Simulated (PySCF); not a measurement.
Species: C8H11P.
SMILES with atom numbers: `[CH3:1][P:2]([CH3:3])[c:4]1[cH:5][cH:6][cH:7][cH:8][cH:9]1` (hydrogens: H10, H11, H12 on C1; H13, H14, H15 on C3; H16 on C5; H17 on C6; H18 on C7; H19 on C8; H20 on C9)

Cartesian coordinates in Å at the PBE0-D3(BJ)/def2-SVP level; atoms count from 1:
```xyz
20
C8H11P angstrom
C     -2.039    1.254    0.449
P     -1.284    0.562   -1.097
C     -2.060   -1.111   -1.089
C      0.410    0.211   -0.467
C      1.269    1.308   -0.297
C      2.572    1.135    0.158
C      3.053   -0.147    0.431
C      2.218   -1.246    0.248
C      0.906   -1.069   -0.194
H     -1.946    0.566    1.304
H     -1.543    2.202    0.703
H     -3.103    1.469    0.267
H     -1.614   -1.738   -1.876
H     -1.976   -1.628   -0.120
H     -3.127   -0.991   -1.330
H      0.911    2.315   -0.534
H      3.222    2.003    0.290
H      4.079   -0.287    0.780
H      2.588   -2.254    0.453
H      0.270   -1.947   -0.323
```

The calculation used PBE0-D3(BJ)/def2-SVP geometry optimisation, gas phase in PySCF 2.14.0.

Masses are those of the commonest isotopes; rigid-rotor values at the optimised geometry. The values belong to one conformer with, in the numbering `[CH3:1][P:2]([CH3:3])[c:4]1[cH:5][cH:6][cH:7][cH:8][cH:9]1`, C1–P2–C4–C5 -76°.

Q: What are A, B and C (MHz)?

A: Ia = 176.88, Ib = 548.18, Ic = 656.44 u·Å²; 505379 MHz·u·Å²/I gives A = 2857, B = 921.9, C = 769.9 MHz.

Q: What kind of rotor is it?

A: An asymmetric top; Ray's κ = -0.854.

Q: Is it planar, by Δ = Ic − Ia − Ib?

A: Not planar: Δ = Ic − Ia − Ib = -68.62 u·Å². For a rigid frame Δ = −2 Σ m c², so Σ m c² = 34.31 u·Å² lies off the ab plane: 8.91 from hydrogen and 25.40 from heavier atoms. The atom farthest from that plane is 1.98 Å away.

Q: Give the other two planar moments, Paa and Pbb, and the rms extents of the mass along the axes.

A: Paa = Σ m a² = (Ib + Ic − Ia)/2 = 513.87 and Pbb = Σ m b² = (Ia + Ic − Ib)/2 = 142.57 u·Å². With the mass M = 138.06 u, the rms extents √(P/M) along a, b and c are 1.93, 1.02, 0.50 Å.

Q: List the rotational levels J(Ka,Kc) to J = 3 (K).

A: Above 0(0,0), as E/k:
J = 1: 1(0,1) 0.081, 1(1,1) 0.174, 1(1,0) 0.181
J = 2: 2(0,2) 0.243, 2(1,2) 0.329, 2(1,1) 0.351, 2(2,1) 0.630, 2(2,0) 0.630
J = 3: 3(0,3) 0.485, 3(1,3) 0.562, 3(1,2) 0.605, 3(2,2) 0.873, 3(2,1) 0.875, 3(3,1) 1.356, 3(3,0) 1.356
The levels of one J sum to (2J + 1)J(J + 1)(A + B + C)/3.

Q: Which types of transition are allowed, and where do some lines up to J = 4 fall?

A: The dipole components are |μa| = 0.07 D, |μb| = 0.49 D, |μc| = 1.12 D. The squared components, which scale the intensities, stand as 0.00 : 0.19 : 1.00 (a : b : c). Some lines, for components of 0.1 D or more:

```
type  branch         J(Ka,Kc)    MHz  lower level (cm⁻¹)
   c       Q  4(1,4) ← 4(0,4)   1357               0.560
   c       Q  2(1,2) ← 2(0,2)   1792               0.169
   c       Q  1(1,1) ← 1(0,1)   1935               0.056
   b       Q  1(1,0) ← 1(0,1)   2087               0.056
   c       R  1(1,0) ← 0(0,0)   3779               0.000
   c       R  2(1,1) ← 1(0,1)   5623               0.056
   c       Q  2(2,1) ← 2(1,1)   5806               0.244
   b       Q  2(2,0) ← 2(1,1)   5814               0.244
   b       Q  2(2,1) ← 2(1,2)   6262               0.229
   b       R  3(1,3) ← 2(0,2)   6634               0.169
   b       Q  4(2,3) ← 4(1,4)   6809               0.605
   c       R  2(2,0) ← 1(1,0)   9350               0.126
   c       Q  4(3,2) ← 4(2,2)   9957               0.837
   b       Q  3(3,1) ← 3(2,2)  10062               0.607
   b       R  3(2,2) ← 2(1,1)  10881               0.244
   c       R  3(2,1) ← 2(1,1)  10924               0.244
   b       R  3(2,1) ← 2(1,2)  11380               0.229
   c       R  4(2,2) ← 3(1,2)  12471               0.421
   b       Q  4(4,0) ← 4(3,1)  14062               1.169
   b       Q  4(4,1) ← 4(3,2)  14064               1.169
   c       R  4(3,1) ← 3(2,1)  16804               0.608
   c       R  4(3,2) ← 3(2,2)  16845               0.607
   b       R  4(4,1) ← 3(3,0)  20847               0.943
   c       R  4(4,1) ← 3(3,1)  20848               0.943
   b       R  4(4,0) ← 3(3,1)  20848               0.943
```

Q: Estimate the classical rotational partition function at 25 K, 100 K and 200 K.

A: Point group C1, symmetry number σ = 1; q = (√π/σ)·√((kT/h)³/(ABC)), k/h = 20836.6 MHz/K: 14800 at 25 K, 118000 at 100 K, 335000 at 200 K.

Stationary, but not proved a minimum. Zero-point vibration and centrifugal distortion are left out. A rigid rotor knows nothing of internal rotation, which can split or shift real lines.

Timing: the PBE0-D3(BJ)/def2-SVP geometry optimisation behind this (20 atoms in its input) took 3.7 min (wall time) on one thread of Arm Neoverse V1, with a peak memory of 0.81 GiB. The host was shared, so the time is rough.
